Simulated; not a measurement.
Two structures of C2H10AlNO, closed shell, reached by relaxing down either side of one saddle point (PBE0-D4/def2-TZVP). Energies are electronic, without zero-point energy. Computed with an electronic-structure code (basis: def2-TZVPP and def2-QZVPP); correlated methods freeze the cores. Extrapolation: Hartree–Fock as exp(−7.88 √X), correlation as X^−2.97. First:

| atom | x (Å) | y (Å) | z (Å) |
| --- | --- | --- | --- |
| Al1 | -0.0399 | 0.3742 | -0.0690 |
| C2 | 1.6795 | 0.4300 | 0.8952 |
| C3 | -0.0389 | -0.2761 | -1.9308 |
| O4 | -1.2368 | 1.5705 | 0.3593 |
| H5 | -0.6605 | -1.4371 | 1.7466 |
| N6 | -1.1352 | -1.0314 | 0.9485 |
| H7 | 1.5584 | 0.6352 | 1.9648 |
| H8 | 2.3317 | 1.2181 | 0.5022 |
| H9 | 2.2427 | -0.5059 | 0.8007 |
| H10 | 0.5146 | -1.2156 | -2.0458 |
| H11 | 0.4406 | 0.4434 | -2.6041 |
| H12 | -1.0492 | -0.4389 | -2.3229 |
| H13 | -1.1945 | 2.4876 | 0.1014 |
| H14 | -1.9166 | -0.4720 | 1.2827 |
| H15 | -1.4959 | -1.7822 | 0.3711 |

Second:

```
15
angstrom
Al -1.0650 0.1791 -0.3062
C 1.8343 0.1853 1.2531
C -0.1045 -0.3145 -1.9259
O -1.3198 1.7933 0.1771
H 1.1252 -0.6068 1.4995
N -1.8152 -1.0329 0.7372
H 2.5841 0.2471 2.0416
H 1.3114 1.1406 1.1868
H 2.3235 -0.0379 0.3052
H 0.2754 -1.3386 -1.8729
H 0.7466 0.3461 -2.1127
H -0.7545 -0.2562 -2.8048
H -0.9997 2.5435 -0.3185
H -2.3587 -0.8217 1.5578
H -1.7831 -2.0264 0.5827
```

(1) Which bonds change from the first to the second?

(2) Give the saddle point's structure and its height above each. (An estimate is asked for; the value comes from the calculation.)

The T1 diagnostic stays at or below 0.011.

## Answers

(1) C₂H₇AlO ([CH3][Al]([CH3])[OH]) + NH₃ → CH₆AlNO ([CH3][Al]([NH2])[OH]) + CH₄; bonds formed: C2–H5; dative contacts that become bonds: Al1–N6; bonds broken: Al1–C2, H5–N6.

(2) By the calculation: 33.70 kcal/mol above the first and 33.06 kcal/mol above the second (CCSD(T) at an estimated basis limit (MP2 extrapolated from triple and quadruple zeta, plus CCSD(T) − MP2 in triple zeta)).
```json
{"atom": "Al1", "x (Å)": "-0.4356", "y (Å)": "0.3251", "z (Å)": "-0.1486"}
{"atom": "C2", "x (Å)": "1.3630", "y (Å)": "0.0782", "z (Å)": "1.0484"}
{"atom": "C3", "x (Å)": "-0.0193", "y (Å)": "-0.1919", "z (Å)": "-1.9834"}
{"atom": "O4", "x (Å)": "-1.1716", "y (Å)": "1.8108", "z (Å)": "0.2799"}
{"atom": "H5", "x (Å)": "0.1407", "y (Å)": "-0.6299", "z (Å)": "1.2659"}
{"atom": "N6", "x (Å)": "-1.1204", "y (Å)": "-1.0006", "z (Å)": "1.0280"}
{"atom": "H7", "x (Å)": "1.5219", "y (Å)": "0.2782", "z (Å)": "2.1119"}
{"atom": "H8", "x (Å)": "1.6592", "y (Å)": "1.0131", "z (Å)": "0.5489"}
{"atom": "H9", "x (Å)": "2.0699", "y (Å)": "-0.6877", "z (Å)": "0.7212"}
{"atom": "H10", "x (Å)": "0.4580", "y (Å)": "-1.1755", "z (Å)": "-2.0353"}
{"atom": "H11", "x (Å)": "0.6603", "y (Å)": "0.5181", "z (Å)": "-2.4653"}
{"atom": "H12", "x (Å)": "-0.9235", "y (Å)": "-0.2369", "z (Å)": "-2.5991"}
{"atom": "H13", "x (Å)": "-1.1407", "y (Å)": "2.5964", "z (Å)": "-0.2603"}
{"atom": "H14", "x (Å)": "-1.7962", "y (Å)": "-0.7352", "z (Å)": "1.7320"}
{"atom": "H15", "x (Å)": "-1.2659", "y (Å)": "-1.9624", "z (Å)": "0.7558"}
```

The step is the kind of exchange with an N–H group that builds nitride films in atomic layer and chemical vapour deposition.

Labels in which every atom is bracketed show which atoms are joined, not bond orders.

For scale, one of the runs: CCSD(T)/def2-TZVPP, 306 basis functions, launched by `dft run in.yaml --threads 8 --pin off --events-out ev --progress --plain --max-ram 19148MiB`. The run took 3 min on 8 CPU threads of an Arm Neoverse V2 (shared host), with 11 GiB of host memory at its peak.
